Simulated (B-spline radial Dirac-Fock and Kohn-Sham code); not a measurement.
# Rn⁷⁺: non-radiative channels of the M3 vacancy

System: the Rn⁷⁺ ion, [Xe] 4f14 5d10 6s1.

Input file task.json (cfg lists n, l and occupation; rrms is the nuclear radius in fm):

```json
{"items": [{
  "Z": 86,
  "q": 7,
  "cfg": [[1, 0, 2], [2, 0, 2], [2, 1, 6], [3, 0, 2], [3, 1, 6], [3, 2, 10], [4, 0, 2], [4, 1, 6], [4, 2, 10], [4, 3, 14], [5, 0, 2], [5, 1, 6], [5, 2, 10], [6, 0, 1]],
  "A": 222,
  "rrms": 5.6915,
  "do": ["binding", "quiet", "decay"],
  "holes": ["K", "L1", "L2", "L3", "M1", "M2", "M3", "M4", "M5", "N1", "N2", "N3", "N4", "N5", "N6", "N7"]
}]}
```

Launch: `python xray_run.py task.json out`

Level of theory: independent-particle rates on relativistic LDA orbitals of the hole state (multipoles up to L = 3, Coulomb Auger matrix elements, transition energies from Dirac-Fock); a radial atomic solver. Kinetic energies are configuration averages from the vacuum level; the two-hole energies are estimated from single-hole states.

```
transition  kinetic energy (eV)  width (meV)  share (%)
   M3-M4N6                150.3          211        2.2
   M3-M4N7                155.9          305        3.2
   M3-M4O3                271.2          119        1.2
   M3-M5N6                276.5         2540       26.7
   M3-M5N7                285.1         3090       32.5
   M3-M5O1                    –          258        2.7
   M3-M5O2                364.6          260        2.7
   M3-M5O3                399.3          301        3.2
   M3-M5O5                488.1          135        1.4
   M3-N2N3               1648.1         94.5        1.0
   M3-N3N3               1805.8          122        1.3
   M3-N3N4               2038.3          182        1.9
   M3-N3N5               2070.4          237        2.5
   M3-N3N6               2373.0          171        1.8
   M3-N3N7               2380.8          196        2.1
   M3-N6N7               2947.0          195        2.0
```

A dash stands for an energy that rests on an unreliable hole state.

Coster-Kronig rates are the weakest part of this model and often come out 1.5 to 2.5 times too large. The listed channels hold 88 % of the non-radiative rate. Summed by principal shells, of 9.52 eV in all: MMN 64.6 %, MNN 17.7 %, MMO 13.5 %, MNO 3.5 %, MMP 0.3 %, MOO 0.2 %.

Values without a named source are computed, but for edge energies of neutral atoms, which are taken from tables.
